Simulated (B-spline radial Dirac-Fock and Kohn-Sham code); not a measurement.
Subshell photoionisation cross sections of Db³⁺ against photon energy

System: dubnium as Db³⁺ in the configuration [Rn] 5f14 6d2 (predicted ground configuration).

The computed values come from a radial atomic solver: the independent-particle Dirac-Slater model, thresholds from Dirac-Fock. Values are in kb; a dash marks an energy below the computed threshold.

```tsv
hν (eV)	3s	3d5/2	4d3/2	5s	6d5/2
50.8	–	–	–	–	903
86.9	–	–	–	–	153
99.9	–	–	–	–	94.3
110	–	–	–	–	66.4
113	–	–	–	–	60.1
367	–	–	–	–	4.56
452	–	–	–	–	4.26
766	–	–	–	27.5	3.04
793	–	–	–	26.2	2.94
1320	–	–	–	13.7	1.63
2220	–	–	115	6.83	0.711
3470	–	–	55.0	3.40	0.299
4390	–	–	34.2	2.37	0.180
5810	–	132	18.4	1.51	0.0939
6950	–	79.4	12.0	1.12	0.0602
7410	–	65.9	10.2	1.00	0.0511
10900	4.81	20.5	3.67	0.516	0.0180
13200	3.63	11.1	2.14	0.367	0.0104
13600	3.47	10.1	1.97	0.347	0.00954
21800	1.59	2.10	0.475	0.143	0.00223
77400	0.125	0.0212	0.00670	0.0103	2.77e-05
80400	0.115	0.0184	0.00586	0.00950	2.41e-05
143000	0.0314	0.00214	0.000764	0.00257	2.94e-06
```

At 143000 eV the multipoles beyond E1 give 12.6 % of 3s, 64.5 % of 3d5/2, 61.0 % of 4d3/2, 13.2 % of 5s, 63.7 % of 6d5/2.

Run: 13 s of CPU time on 1 thread of Neoverse-N1 (shared host), peak memory 0.49 GiB.
